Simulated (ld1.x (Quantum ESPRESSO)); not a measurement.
## Building the TM potential for gold (Au) (PW91, scalar-relativistic).

ld1.x (Quantum ESPRESSO) 7.5 was run on this input:

```
&input
   title='Au', zed=79., rel=1, dft='PW91', iswitch=3,
   config='[Xe] 4f14 5d10 6s0 6p0',
   nld=4, rlderiv=2.20, eminld=-11.0, emaxld=5.0, deld=0.04
 /
 &inputp
   pseudotype=2, tm=.true., lloc=2,
   nlcc=.true.,
   file_pseudopw='Au.UPF', file_wfcaegen='ae.wfc', file_wfcncgen='nc.wfc', file_beta='beta', file_chi='chi'
 /
4
5S  1  0   2.00   0.00  1.60  1.60  0.0
5P  2  1   6.00   0.00  1.15  1.15  0.0
4F  4  3  14.00   0.00  0.50  0.50  0.0
5D  3  2  10.00   0.00  2.00  2.00  0.0
 &test
   configts(1)='4f14 5s2 5p6 5d10 6s0 6p0'
 /
```

Command:

```bash
ld1.x < Au.in > Au.out
```

Output (shortened: banner, matrices, multipoles, cross overlaps and the repeated all-electron block are left out):

```
Program LD1 v.7.5
     --------------------------- All-electron run ----------------------------

     Au
     scalar relativistic calculation

     atomic number is 79.00
     dft =PW91   lsd =0 sic =0 latt =0  beta=0.20 tr2=1.0E-14
     Exchange-correlation= PW91
                           (   1   4   2   2   0   0   0)
     mesh =1279 r(mesh) = 100.03820 a.u. xmin = -7.00 dx = 0.01250
     1 Ry =  13.60569312 eV, c = 137.03599908

     n l     nl                  e(Ry)          e(Ha)          e(eV)
     1 0     1S 1( 2.00)     -5938.9568     -2969.4784    -80803.6236
     2 0     2S 1( 2.00)     -1048.3633      -524.1817    -14263.7099
     2 1     2P 1( 6.00)      -906.2831      -453.1416    -12330.6103
     3 0     3S 1( 2.00)      -247.9150      -123.9575     -3373.0558
     3 1     3P 1( 6.00)      -206.7142      -103.3571     -2812.4901
     4 0     4S 1( 2.00)       -54.2958       -27.1479      -738.7318
     4 1     4P 1( 6.00)       -40.7885       -20.3943      -554.9559
     3 2     3D 1(10.00)      -162.7372       -81.3686     -2214.1521
     5 0     5S 1( 2.00)        -8.6000        -4.3000      -117.0092
     5 1     5P 1( 6.00)        -5.0301        -2.5151       -68.4381
     4 2     4D 1(10.00)       -24.5829       -12.2915      -334.4676
     4 3     4F 1(14.00)        -6.5938        -3.2969       -89.7138
     5 2     5D 1(10.00)        -1.1322        -0.5661       -15.4039
     6 0     6S 1( 0.00)        -0.9779        -0.4889       -13.3044
     6 1     6P 1( 0.00)        -0.5020        -0.2510        -6.8300

     final scf error:  3.8E-15 reached in  33 iterations

     Etot =  -38026.651319 Ry,  -19013.325660 Ha, -517378.948347 eV

     Ekin =   42558.767446 Ry,   21279.383723 Ha,  579041.529568 eV
     Encl =  -94582.136058 Ry,  -47291.068029 Ha,-1286855.518120 eV
     Eh   =   14724.485245 Ry,    7362.242623 Ha,  200336.827640 eV
     Exc  =    -727.767953 Ry,    -363.883977 Ha,   -9901.787435 eV

     normalization and overlap integrals

     s(1S/1S) =  1.000000  <r> =   0.0169  <r2> =    0.0004  r(max) =   0.0104
     s(2S/2S) =  1.000000  <r> =   0.0711  <r2> =    0.0060  r(max) =   0.0604
     s(2P/2P) =  1.000000  <r> =   0.0642  <r2> =    0.0050  r(max) =   0.0501
     s(3S/3S) =  1.000000  <r> =   0.1838  <r2> =    0.0386  r(max) =   0.1704
     s(3P/3P) =  1.000000  <r> =   0.1851  <r2> =    0.0397  r(max) =   0.1683
     s(4S/4S) =  1.000000  <r> =   0.4070  <r2> =    0.1869  r(max) =   0.3841
     s(4P/4P) =  1.000000  <r> =   0.4335  <r2> =    0.2136  r(max) =   0.4038
     s(3D/3D) =  1.000000  <r> =   0.1677  <r2> =    0.0329  r(max) =   0.1378
     s(5S/5S) =  1.000000  <r> =   0.9271  <r2> =    0.9648  r(max) =   0.8441
     s(5P/5P) =  1.000000  <r> =   1.0734  <r2> =    1.3044  r(max) =   0.9565
     s(4D/4D) =  1.000000  <r> =   0.4584  <r2> =    0.2428  r(max) =   0.4088
     s(4F/4F) =  1.000000  <r> =   0.4987  <r2> =    0.3016  r(max) =   0.3746
     s(5D/5D) =  1.000000  <r> =   1.5754  <r2> =    2.9608  r(max) =   1.2129
     s(6S/6S) =  1.000000  <r> =   2.6468  <r2> =    7.9593  r(max) =   2.2379
     s(6P/6P) =  1.000000  <r> =   3.6553  <r2> =   15.2106  r(max) =   3.0589

     ------------------------ End of All-electron run ------------------------

     --------------------- Generating NC pseudopotential ---------------------

      Generating local pot.: lloc=2, matching radius rcloc =   2.0000

      Computing core charge for nlcc:

       r > 0.27 : true rho core
       r < 0.27 : rho core = a sin(br)/r    a= 239.13  b=   8.40

      Integrated core pseudo-charge :  25.29

      Wfc   5S  rcut= 1.617  Using Troullier-Martins method

      Wfc   5P  rcut= 1.139  Using Troullier-Martins method

      Wfc   4F  rcut= 0.499  Using Troullier-Martins method

       Warning: n=4, l=3 expected 0 nodes, found 1
       Setting wfc to zero for this iteration
       (This warning will only be printed once per wavefunction)

     ------------------- End of pseudopotential generation -------------------

     Computing logarithmic derivative in   2.19640
     Computing logarithmic derivative in   2.19640
     Computing the partial wave expansion
     R is outside the sphere for l=    0 j= 0.00
     R is outside the sphere for l=    1 j= 0.00
       no projector for channel:   2
     R is outside the sphere for l=    3 j= 0.00

     ---------------------- Testing the pseudopotential ----------------------

     Au
     scalar relativistic calculation

     atomic number is 79.00   valence charge is 33.00
     dft =PW91   lsd =0 sic =0 latt =0  beta=0.20 tr2=1.0E-14
     mesh =1279 r(mesh) = 100.03820 xmin = -7.00 dx = 0.01250

     n l     nl             e AE (Ry)        e PS (Ry)    De AE-PS (Ry)
     4 3     4F   1(14.00)       -6.59384       -6.59099       -0.00285
     1 0     5S   1( 2.00)       -8.60002       -8.60001       -0.00001
     2 1     5P   1( 6.00)       -5.03011       -5.03020        0.00009
     3 2     5D   1(10.00)       -1.13217       -1.13217        0.00000
     2 0     6S   1( 0.00)       -0.97786       -0.95289       -0.02497  !
     3 1     6P   1( 0.00)       -0.50199       -0.49064       -0.01135  !

     eps = 1.1E-15  iter = 18

     Etot =  -38026.651319 Ry,  -19013.325660 Ha, -517378.948347 eV
     Etotps = -1285.585143 Ry,    -642.792571 Ha,  -17491.276937 eV

     Ekin =    1413.105810 Ry,     706.552905 Ha,   19226.284000 eV
     Encl =   -2279.486438 Ry,   -1139.743219 Ha,  -31013.992947 eV
     Ehrt =    1021.309033 Ry,     510.654516 Ha,   13895.617286 eV
     Ecxc =    -238.493899 Ry,    -119.246949 Ha,   -3244.874799 eV
     (Ecc =    -127.193715 Ry,     -63.596858 Ha,   -1730.558657 eV)
     Epseu=   -1202.019649 Ry,    -601.009825 Ha,  -16354.310477 eV

     ---------------------- End of pseudopotential test ----------------------
```

A Bessel basis up to 400 Ry misses an occupied level by 5.50 Ry, so cutoffs were not judged. Note: ghost state, extra bound levels that the all-electron valence spectrum of the same l lacks: p at -541.9 eV (other channels not judged).

Generation and configuration tests took about 2.5 s on one core of a shared server CPU.
